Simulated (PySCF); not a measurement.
PySCF was given this input:
```python
from pyscf import gto, scf, dft

mol = gto.M(
    atom='''
S    -1.458793    0.087197    0.139066
C    -0.017193   -0.124188   -0.584844
S     2.947673    0.042934    0.745345
''',
    basis='def2-svp',
    charge=0,
    spin=2,
    verbose=4,
)

mf = dft.UKS(mol)
mf.xc = 'pbe0'
mf.kernel()
```

Problem. What is the computed number of basis functions (PBE0/def2-SVP (PySCF))?

Solution. 50

Problem. What is the computed <S^2> (PBE0/def2-SVP)?

Solution. 2.004

Problem. Predict the total energy from PBE0/def2-SVP.

Solution. -833.6977 Eh

Problem. Predict the HOMO energy from PBE0/def2-SVP.

Solution. -6.79 eV

These values belong to the state on which the SCF converged, which isn't shown to be the lowest.
